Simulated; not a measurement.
All-electron atom: Mt I in [Rn] 5f14 6d7 7s2 (a chosen configuration; the ground configuration is not known). Method: non-relativistic Kohn-Sham, LDA (Slater exchange, Perdew-Wang correlation), spin-unpolarised, spherical densities, point nucleus; relativity is left out, which matters for an element this heavy; computed with a radial shooting solver on a logarithmic mesh with Libxc functionals.

X-ray form factor f0, the Fourier transform of the density (f0(0) = 109):

| sin(theta)/lambda (1/angstrom) | f0 (electrons) |
|---|---|
| 0.05 | 107.385 |
| 0.1 | 103.347 |
| 0.15 | 98.261 |
| 0.2 | 92.939 |
| 0.25 | 87.707 |
| 0.3 | 82.714 |
| 0.4 | 73.722 |
| 0.5 | 66.117 |
| 0.6 | 59.677 |
| 0.8 | 49.373 |
| 1 | 41.768 |
| 1.25 | 35.112 |
| 1.5 | 30.236 |
| 2 | 22.342 |

Timing: the calculation behind this took 3.6 s (wall time) on one thread (processor not recorded).
